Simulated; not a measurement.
Results of a calculation; reference values are marked as such.
Species: Nd XXXIII. Configuration: [Ne] 3s1.5 3p6 3d10 4f0.5 (fractional occupations, a model configuration).

Code: a radial shooting solver on a logarithmic mesh with Libxc functionals. Model: Dirac Kohn-Sham, PBE, spin-unpolarised, spherical densities, finite nucleus; open shells fill j = l - 1/2 first; Fermi nuclear charge, rms radius 4.9123 fm.

Energy parts (eV):
| part | energy |
|---|---|
| total | -245877.67 |
| kinetic | 265884.15 |
| electron-nucleus | -563296.52 |
| Hartree | 56428.76 |
| exchange-correlation | -4894.06 |

Orbitals (lengths in bohr, moments of r in powers of bohr; r(90%) holds 90 % of the orbital's charge):
| orbital | occ. | eigenvalue (eV) | r(90%) | <r^4> | <1/r> |
|---|---|---|---|---|---|
| 1s1/2 | 2 | -44620.30 | 0.0426 | 1.525e-06 | 66.06 |
| 2s1/2 | 2 | -8229.939 | 0.156 | 0.0002448 | 15.68 |
| 2p1/2 | 2 | -7860.620 | 0.138 | 0.0001527 | 15.65 |
| 2p3/2 | 4 | -7337.150 | 0.147 | 0.0001933 | 14.07 |
| 3s1/2 | 1.5 | -2659.574 | 0.381 | 0.008985 | 5.798 |
| 3p1/2 | 2 | -2503.303 | 0.373 | 0.008139 | 5.719 |
| 3p3/2 | 4 | -2393.603 | 0.389 | 0.009603 | 5.324 |
| 3d3/2 | 4 | -2126.542 | 0.359 | 0.006804 | 5.199 |
| 3d5/2 | 6 | -2102.247 | 0.363 | 0.007158 | 5.099 |
| 4f5/2 | 0.5 | -947.4500 | 0.738 | 0.1219 | 2.278 |
| 4f7/2 | 0 | -945.5150 | 0.740 | 0.1233 | 2.268 |

The highest occupied level is 4f5/2 at -947.45 eV. The density falls to 0.001 e/bohr^3 at r = 1.12 bohr. The electron density at the nucleus is 4.489e+05 e/bohr^3. Summed over all electrons, <r^2> = 1.435 bohr^2, which gives a Langevin (diamagnetic) susceptibility term of -1.14 x 10^-6 cm^3/mol.

Run time: the calculation behind this took 0.12 s on one thread (processor not recorded).
